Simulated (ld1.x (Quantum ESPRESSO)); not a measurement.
Configuration tests for cobalt (Co) (TM)

cobalt, norm-conserving Troullier–Martins (Kleinman–Bylander form), made with ld1.x (Quantum ESPRESSO) 7.5 (PBE, scalar-relativistic). Core [Ar], reference 3d7 4s2 4p0. Waves: 4s (bound): rc 1.80 bohr; 4p (bound, empty): rc 2.95 bohr; 3d (bound): rc 1.40 bohr. Local part: the d channel. Core correction: none.

Energies are relative to the spin-unpolarised reference configuration 3d7 4s2 4p0; without spin polarisation the order of configurations can differ from experiment.

```json
{"valence configuration": "3d7 4s1 4p0", "charge": "+1", "ΔE all-electron (eV)": "9.030", "error AE − PS (meV)": "+6.5"}
{"valence configuration": "3d7 4s0 4p0", "charge": "+2", "ΔE all-electron (eV)": "25.816", "error AE − PS (meV)": "+73"}
{"valence configuration": "3d6 4s0 4p0", "charge": "+3", "ΔE all-electron (eV)": "61.686", "error AE − PS (meV)": "+117"}
{"valence configuration": "3d8 4s1 4p0", "charge": "0", "ΔE all-electron (eV)": "-1.203", "error AE − PS (meV)": "-98"}
{"valence configuration": "3d6 4s2 4p1", "charge": "0", "ΔE all-electron (eV)": "9.660", "error AE − PS (meV)": "-172"}
{"valence configuration": "3d7.5 4s1.5 4p0", "charge": "0", "ΔE all-electron (eV)": "-0.961", "error AE − PS (meV)": "-29"}
{"valence configuration": "3d5 4s0 4p0", "charge": "+4", "ΔE all-electron (eV)": "117.038", "error AE − PS (meV)": "-353"}
```

Levels in the configuration 3d7 4s0 4p0:

| level | all-electron (eV) | pseudo (eV) |
| --- | --- | --- |
| 3d | -27.064 | -26.865 |

These tests converged, but a pseudo level misses the all-electron one widely, so the file describes the atom poorly there or has found another state: 3d5 4s0 4p0: empty 4s by 9.5 eV.

Note: ghost states, extra bound levels that the all-electron valence spectrum of the same l lacks: s at -234.3 eV, p at -97.2 eV. A true bound ghost makes a file unfit for plane-wave use.

The calculation behind this took 3 s on one thread (processor not recorded).
